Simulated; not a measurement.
CH7GaSi2 (`[CH2]1[SiH2][SiH2][GaH]1`). Charge 0, multiplicity 1.

```xyz
11

C    -0.227    0.196   -1.376
Si   -1.269   -0.031    0.180
Si    0.610    0.155    1.587
Ga    1.476   -0.502   -0.579
H    -0.596   -0.233   -2.309
H    -0.069    1.271   -1.535
H    -1.777   -1.433    0.243
H    -2.431    0.889    0.339
H     0.723   -0.600    2.863
H     0.923    1.593    1.846
H     2.639   -1.303   -1.259
```

Problem. What are the harmonic wavenumbers in cm⁻¹ at PBE0-D4/def2-TZVP (finite differences of forces, unscaled)? (Estimate.)

Solution. The calculation gave: 104, 207, 275, 317, 338, 402, 434, 495, 509, 570, 602, 632, 674, 694, 779, 904, 909, 932, 940, 1368, 1955, 2183, 2187, 2198, 2218, 3038, 3138.

Problem. Is this a minimum?

Solution. Yes, all 27 modes are real.

Problem. Give the ideal-gas thermochemistry at 298.15 K and 1 bar (rigid rotor, harmonic oscillator; point group C1, symmetry number 1).

Solution. Zero-point energy 173.5 kJ/mol; H(298) − E = 195.3 kJ/mol; entropy 350.9 J/(mol·K), of which translation 170.9, rotation 115.4, vibration 64.6; G(298) − E = 90.7 kJ/mol.

Wall-clock times of runs on this molecule (11 atoms): PBE0-D4/def2-TZVP relaxation, 1.9 min; PBE0-D4/def2-TZVP vibrational analysis, 2.9 min. They ran on 4 threads of Arm Neoverse V1. The hosts were shared, so the times are rough. The program was a development build.
